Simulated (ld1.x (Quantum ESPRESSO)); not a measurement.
Pseudopotential generation for californium (Cf): PAW, BP86, scalar-relativistic.

ld1.x (Quantum ESPRESSO) 7.5 input, shortened:

```
&input
   title='Cf', zed=98., rel=1, dft='BP', iswitch=3,
   config='[Rn] 5f10 6d0 7s2 7p0'
 /
 &inputp
   pseudotype=3, lpaw=.true., tm=.true., lloc=-1, rcloc=0.90,
   nlcc=.true., new_core_ps=.true.,
   which_augfun='BESSEL', rmatch_augfun=0.80
 /
8
6S  1  0   2.00   0.00  1.80  2.25  0.0
7S  2  0   2.00   0.00  1.80  2.25  0.0
6P  2  1   6.00   0.00  2.20  2.85  0.0
7P  3  1   0.00   0.00  2.20  2.85  0.0
6D  3  2   0.00   0.00  3.15  4.25  0.0
6D  3  2   0.00   0.85  3.15  4.25  0.0
5F  4  3  10.00   0.00  0.80  1.05  0.0
5F  4  3   0.00   4.95  0.80  1.05  0.0
 &test
   configts(1)='5f10 6s2 6p6 6d0 7s2 7p0'
 /
```

All-electron outer shells of the reference configuration (BP86, scalar-relativistic, ld1.x):

```
shell  level (eV)  outermost node (bohr)  outermost maximum (bohr)
   5p     -262.36                   0.37                      0.63
   5d     -126.56                   0.39                      0.71
   6s      -56.42                   0.69                      1.18
   6p      -24.26                   0.79                      1.44
   5f       -4.17                   0.38                      0.87
   7s       -4.14                   1.56                      3.29
   7p       -0.94                   2.05                      5.03
   6d       -0.90                   0.95                      2.44
```

What the tests gave:

- Ghost test: ghost state, extra bound levels that the all-electron valence spectrum of the same l lacks: d at -115.7 eV (s, p not tested); a true bound ghost makes a file unfit for plane-wave use (spherical-Bessel basis up to 400 Ry, 20 bohr box)
- Configuration tests: test run stopped at test 3 of 7 (negative rho)
- Lowest eigenvalue of the overlap operator: -0.91 (p channel); it is negative, so in a basis up to 400 Ry S is not positive definite and the file is unfit for use

Note: ghost state, extra bound levels that the all-electron valence spectrum of the same l lacks: d at -115.7 eV (s, p not tested). A true bound ghost makes a file unfit for plane-wave use. Its overlap operator is not positive definite in a basis up to 400 Ry (lowest eigenvalue s -0.06, p -0.91), so the file is unfit for use: the generalised eigenproblem breaks down once the basis is large enough, and its test numbers describe a broken file.

Generation and tests took about 4.1 s on one core of a shared server CPU.
